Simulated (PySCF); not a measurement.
C6H7BrN2S.
Bonds: C1–S2, S2–C3, C3–N4 (aromatic), N4–N5 (aromatic), N5–C6 (aromatic), C6–Br7, C6–C8 (aromatic), C8–C9 (aromatic), C9–C10, C3–C9 (aromatic). Hydrogens: H11, H12, H13 on C1; H14 on C8; H15, H16, H17 on C10.

Definitions: NICS(0) = −σiso at the ring centroid; NICS(1) = −σiso and NICS(1)zz = −σzz at ±1 Å along the ring normal z. Level: GIAO KT3/pcSseg-1 (PySCF, non-relativistic, gas phase) on the PBE0-D3(BJ)/def2-SVP geometry, one conformer. Spin–orbit coupling is left out although an atom past zinc is present.

Ring bond lengths (Å): C3–N4 1.324, N4–N5 1.320, N5–C6 1.311, C6–C8 1.404, C8–C9 1.379, C9–C3 1.421.

Problem. What do the NICS probes read (ppm)?

Solution. 
| ring | type | NICS(0) | NICS(1), two faces | NICS(1)zz, two faces | rms pucker (Å) | centre to ring atoms, mean (Å) |
| --- | --- | --- | --- | --- | --- | --- |
| C3–N4–N5–C6–C8–C9 | 6-membered ring with 2 N; formal bonds all aromatic | -5.0 | -9.2 / -9.2 | -20.4 / -20.4 | 0.00 | 1.36 |

Problem. What can be read from them?

Solution. 
- C3–N4–N5–C6–C8–C9: mean NICS(1)zz -20.4 ppm, shielded. The ring is flat and has no four-coordinate atom; by the NICS criterion it is aromatic.

Problem. And the bond-length index? HOMA takes Krygowski's 1993 parameters.

Solution. 
- C3–N4–N5–C6–C8–C9: HOMA 0.93; the largest term is that of C9–C3, α(R − Ropt)² = 0.29. The geometric and the magnetic index point the same way.

Problem. What is the mean of the two in-plane components of NICS at the first NICS(1) probe listed for ring C3–N4–N5–C6–C8–C9, 1 Å off the ring?

Solution. The isotropic value is a third of the trace: (3 × -9.2 − (-20.4))/2 = -3.6 ppm.

Problem. How do the values depend on the level or the medium?

Solution. 
```tsv
level	NICS(0), C3–N4–N5–C6–C8–C9	mean NICS(1)zz, C3–N4–N5–C6–C8–C9
KT3/pcSseg-1, gas	-5.0	-20.4
PBE0/pcSseg-1, gas	-5.2	-22.3
PBE0/pcSseg-1, IEF-PCM dichloromethane	-5.1	-22.1
PBE0/pcSseg-1, IEF-PCM methanol	-5.1	-22.0
```

The geometry is the same throughout; the continuum's cavity takes Bondi-type radii × 1.2.

The values belong to the conformer `[CH3:1][S:2][c:3]1[n:4][n:5][c:6]([Br:7])[cH:8][c:9]1[CH3:10]`: C1–S2–C3–N4 0°.

Wall-clock times with 17 atoms in the input: PBE0/pcSseg-1 NMR shielding (3 runs), 59 to 61 s each; KT3/pcSseg-1 NMR shielding, 69 s. They ran on one thread of Arm Neoverse V1. The times give a sense of scale, and aren't a controlled comparison. The hosts were shared, so the times are rough.
